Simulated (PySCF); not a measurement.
ZnBr, SMILES [Zn+][Br], charge +1. Heavy atoms are numbered as in [Zn+:1][Br:2].

Coordinates come from a PBE0-D3(BJ)/def2-TZVP optimisation. The spin state was assumed, not searched.

Method: M06-2X/def2-TZVPD (PySCF).

Mulliken values depend strongly on the basis, most of all with diffuse functions as here. Atomic charges (e), one atom of each kind:

```
atom    IAO  meta-Löwdin  Mulliken
----  -----  -----------  --------
Zn1    1.39         1.32      0.88
Br2   -0.39        -0.32      0.12
```
